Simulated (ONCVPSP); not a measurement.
## Cutoff test, lithium, ONCV

lithium, optimised norm-conserving Vanderbilt (ONCV), made with ONCVPSP 4.0.1 (PBE, scalar-relativistic). Core none, reference 1s2 2s0.5 2p0.5. Waves: 1s+2s: rc 1.05 bohr, ncon 4, nbas 7, qcut 9.9 1/bohr, 2 projectors; 2p: rc 4.00 bohr, ncon 4, nbas 8, qcut 1.7 1/bohr, 1 projector. Local part: polynomial inside 1.05 bohr (lpopt 1, dvloc0 0 Ha). Core correction: none.

**Question.** For each optimised wave give the share of its norm inside rc, the residual kinetic energy above qcut (Ha) and the cutoffs (Ha) for errors of 10, 1, 0.1 and 0.01 mHa per electron.

**Answer.**

```csv
wave,norm inside rc,residual KE,10 mHa,1 mHa,0.1 mHa,0.01 mHa
1s,0.899,8.7e-05,31.9,41.0,48.8,109.0
2s,0.016,1.2e-05,16.8,29.9,40.4,50.3
2p,0.399,9.6e-04,0.7,1.5,7.6,12.4
```

The occupied waves need 41 Ha and 49 Ha for 1 and 0.1 mHa. Note: no bound ghost flagged; GHOST(+) flagged for p at 12.6 eV. Its largest configuration-test error is +825 meV.

The ONCVPSP run behind this took 3.4 s on one thread (processor not recorded).
